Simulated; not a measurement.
**Which method gave which barrier?**

Saddle point of C₅H₁₂BN, singlet (C₃H₉B ([CH3][B]([CH3])[CH3]) + C₂H₃N (CC#N) → C₅H₁₂BN ([CH3][B]([CH3])[N][C]([CH3])[CH3]); bonds formed: B1–N5, C2–C6; bonds broken: B1–C2), PBE0-D4/def2-TZVP structure:

B1  (-0.279, 0.506, 0.534)
C2  (-0.430, -1.106, -0.315)
C3  (-1.593, 1.310, 0.125)
C4  (-0.007, 0.141, 2.061)
N5  (1.022, 1.217, -0.102)
C6  (1.033, 0.193, -0.729)
C7  (1.768, -0.539, -1.773)
H8  (0.268, -1.913, -0.092)
H9  (-1.315, -1.277, 0.301)
H10  (-0.756, -1.157, -1.354)
H11  (-1.713, 1.424, -0.958)
H12  (-1.555, 2.318, 0.550)
H13  (-2.499, 0.829, 0.507)
H14  (0.880, -0.484, 2.206)
H15  (0.150, 1.058, 2.637)
H16  (-0.856, -0.386, 2.511)
H17  (1.135, -0.727, -2.641)
H18  (2.137, -1.495, -1.400)
H19  (2.611, 0.087, -2.068)
(Å)

Computed with an electronic-structure code (basis: def2-TZVPP, with def2-QZVPP for the basis limit); correlated methods freeze the cores. Extrapolation: Hartree–Fock as exp(−7.88 √X), correlation as X^−2.97. Four methods, as single points on the PBE0-D4 structures, gave these electronic barriers from the start structure: 1.001, 1.120, 1.342, 2.289 eV.

(1) The methods were, in alphabetical order, CCSD(T), HF, PBE-D4, r2SCAN-D4. Which gave which? (A judgement: the text doesn't fix the answer.)

The T1 diagnostic stays at or below 0.013.

Answers

(1) Computed: PBE-D4 1.001; r2SCAN-D4 1.120; CCSD(T) 1.342; HF 2.289 eV. For comparison, CCSD(T) at an estimated basis limit (MP2 extrapolated from triple and quadruple zeta, plus CCSD(T) − MP2 in triple zeta) gives 1.327 eV.

Labels in which every atom is bracketed show which atoms are joined, not bond orders.

For scale, one of the runs: CCSD(T)/def2-TZVPP, 385 basis functions, launched by `dft run in.yaml --threads 4 --pin off --events-out ev --progress --plain --max-ram 46080MiB --backend cuda --devices 0, --max-vram 37GiB`. Time: 21 s of wall clock on 4 CPU threads of an AMD EPYC 7R13 and a share of one NVIDIA H100; the host was shared. Peak host memory: 1.6 GiB.
